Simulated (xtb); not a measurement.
C4H16Ga2N2, singlet, geometry from GFN2-xTB (such geometries of metal compounds can be far from the true shape); GFN2-xTB with ALPB(water) (xtb 6.7.1).

This input is right and runs as meant.

Input for xtb:
```
$ xtb mol.xyz --gfn 2 --chrg 0 --uhf 0 --alpb water --json

# file mol.xyz
24

Ga     1.48602766    -0.02870464     0.00277676
Ga    -1.48602811     0.02870452    -0.00252355
N      0.02735221     1.41668289     0.00722239
H      0.04076898     2.03652069    -0.80235586
H      0.03768029     2.02679436     0.82422060
C      2.29678491    -0.04527347     1.85729481
H      2.90717867    -0.93629458     2.02914745
H      1.50838124    -0.03041697     2.61620418
H      2.94112821     0.82134301     2.03000868
C      2.28608292    -0.04324711    -1.85631290
H      2.89525504    -0.93410565    -2.03310112
H      2.92920581     0.82359563    -2.03223986
H      1.49282297    -0.02755555    -2.61019969
N     -0.02737561    -1.41668884     0.00583406
H     -0.03788947    -2.03578903    -0.80435127
H     -0.04063103    -2.02754412     0.82223400
C     -2.30342741     0.04358567     1.84909087
H     -2.94838423    -0.82318670     2.01870474
H     -2.91443469     0.93445089     2.01956597
H     -1.51774898     0.02803671     2.61080744
C     -2.27941464     0.04494146    -1.86445493
H     -2.92190140    -0.82173964    -2.04347534
H     -1.48345757     0.02993521    -2.61550753
H     -2.88795063     0.93596164    -2.04261408
```

It converges to -24.97418 Eh.

Edit:
```diff
-$ xtb mol.xyz --gfn 2 --chrg 0 --uhf 0 --alpb water --json
+$ xtb mol.xyz --gfn 2 --chrg 0 --uhf 0 --alpb water --solvent --json
```

Task: Predict the outcome of the edited job.

Result: An option is misspelt. The program ignores the option; the run is otherwise unchanged.

Edit:
```diff
-H      2.89525504    -0.93410565    -2.03310112
+Hh     2.89525504   -0.93410565   -2.03310112
```

Task: What happens when this is run?

Result: The element symbol of atom 11 was typed as Hh. The program stops before any SCF cycle: `-1- Error: Cannot map symbol to atomic number`.

Edit:
```diff
-Ga     1.48602766    -0.02870464     0.00277676
-Ga    -1.48602811     0.02870452    -0.00252355
-N      0.02735221     1.41668289     0.00722239
-H      0.04076898     2.03652069    -0.80235586
-H      0.03768029     2.02679436     0.82422060
-C      2.29678491    -0.04527347     1.85729481
-H      2.90717867    -0.93629458     2.02914745
-H      1.50838124    -0.03041697     2.61620418
-H      2.94112821     0.82134301     2.03000868
-C      2.28608292    -0.04324711    -1.85631290
-H      2.89525504    -0.93410565    -2.03310112
-H      2.92920581     0.82359563    -2.03223986
-H      1.49282297    -0.02755555    -2.61019969
-N     -0.02737561    -1.41668884     0.00583406
-H     -0.03788947    -2.03578903    -0.80435127
-H     -0.04063103    -2.02754412     0.82223400
-C     -2.30342741     0.04358567     1.84909087
-H     -2.94838423    -0.82318670     2.01870474
-H     -2.91443469     0.93445089     2.01956597
-H     -1.51774898     0.02803671     2.61080744
-C     -2.27941464     0.04494146    -1.86445493
-H     -2.92190140    -0.82173964    -2.04347534
-H     -1.48345757     0.02993521    -2.61550753
-H     -2.88795063     0.93596164    -2.04261408
+Ga    2.80818529   -0.05424391    0.00524732
+Ga   -2.80818614    0.05424368   -0.00476882
+N     0.05168819    2.67714267    0.01364834
+H     0.07704221    3.84846635   -1.51623283
+H     0.07120543    3.83008625    1.55755120
+C     4.34029445   -0.08555446    3.50977852
+H     5.49377148   -1.76934033    3.83453295
+H     2.85042744   -0.05747974    4.94390939
+H     5.55792681    1.55211334    3.83616044
+C     4.32007062   -0.08172519   -3.50792298
+H     5.47123909   -1.76520385   -3.84200430
+H     5.53539674    1.55637018   -3.84037675
+H     2.82102657   -0.05207244   -4.93256254
+N    -0.05173241   -2.67715391    0.01102478
+H    -0.07160072   -3.84708371   -1.52000361
+H    -0.07678152   -3.83150309    1.55379707
+C    -4.35284695    0.08236498    3.49427532
+H    -5.57163870   -1.55559741    3.81479909
+H    -5.50748337    1.76585626    3.81642657
+H    -2.86812990    0.05298170    4.93371103
+C    -4.30746939    0.08492705   -3.52330919
+H    -5.52159341   -1.55286287   -3.86160874
+H    -2.80332852    0.05656935   -4.94259291
+H    -5.45743575    1.76871116   -3.85998119
```

Task: What happens when this is run?

Result: Coordinates in bohr were typed where the program reads ångström. The run ends without an error, but with the wrong result: -22.53547 Eh against -24.97418 Eh for the correct input (2.44 Eh). Signs: gap 0.02 eV in place of 5.83 eV; gradient norm 0.250 Eh/bohr in place of 0.001 Eh/bohr.

Edit:
```diff
 24
-
```

Task: What happens when this is run?

Result: The XYZ file lacks its comment line. The program stops before any SCF cycle: `-1- Error: Atom number missmatch in xyz file`.
